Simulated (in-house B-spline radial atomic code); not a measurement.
A calculation on Mn8+: its settings, and results tabulated from the run. Level of theory: scalar-relativistic (X2C) BHandHLYP, spin-polarised, spherical fractional occupations, Fermi nucleus of rms radius 3.7057 fm; calculated with a radial B-spline atomic code at the basis-set limit.

Command:
```bash
python run_scf.py task.json out
```
Settings (nuclear radius in fm, mass in u):
```
Z                25
configuration    [Ne] 3s2 3p5
hamiltonian      x2c
method           bhandhlyp
spin_polarised   True
nucleus          fermi
rms_radius       3.7057
atomic_mass      54.93804
speed_of_light   137.035999084
```

Output (hartree, bohr):
```
 radial grid: 64 intervals, B-splines of order 8, outer radius 7.931 bohr

 iter        energy (Eh)    residual
    1       -1131.119714    6.89e-01
    2       -1136.398393    1.75e-01
    3       -1136.609988    6.75e-02
    4       -1136.643028    2.59e-02
    5       -1136.648843    6.16e-03
    6       -1136.649121    1.49e-04
    7       -1136.649121    1.57e-05
    8       -1136.649121    8.45e-07
    9       -1136.649121    9.39e-09

 total energy                     -1136.64912
 kinetic                            1151.6197
 electron-nucleus                  -2602.9035
 Hartree                             361.5008
 exact exchange                      -22.9372
 exchange-correlation                -23.9290

 orbital      occ     eigenvalue          <r>       <r^2>       <1/r>       r_max
 1s up      1.000      -246.0328    0.0605911  0.00495042     25.2415     0.03954
 1s down    1.000      -245.9994    0.0605843  0.00494921     25.2437     0.03954
 2s up      1.000       -35.1665     0.277631   0.0910005     5.38178      0.2319
 2s down    1.000       -35.1414      0.27751   0.0908866       5.382      0.2319
 2p up      3.000       -30.7702     0.245718   0.0741007     5.22303      0.1881
 2p down    3.000       -30.7258     0.245865   0.0741736     5.21942      0.1882
 3s up      1.000        -9.3838     0.778879    0.691311     1.82967      0.7035
 3s down    1.000        -9.2159     0.781356    0.696015     1.82236      0.7042
 3p up      3.000        -8.0215     0.793801     0.72759     1.72235      0.7056
 3p down    2.000        -7.7546      0.79955    0.738842     1.71015      0.7082
```


Caution: exact exchange at fractional occupations of open shells leaves self-interaction of up to several eV.
Radii and densities under X2C are those of the two-component orbitals, without the picture-change correction, which makes inner s shells of heavy atoms about 5 % too small.

Time and hardware: a run of the calculation behind this needed 0.25 s of wall time on one thread (processor not recorded).
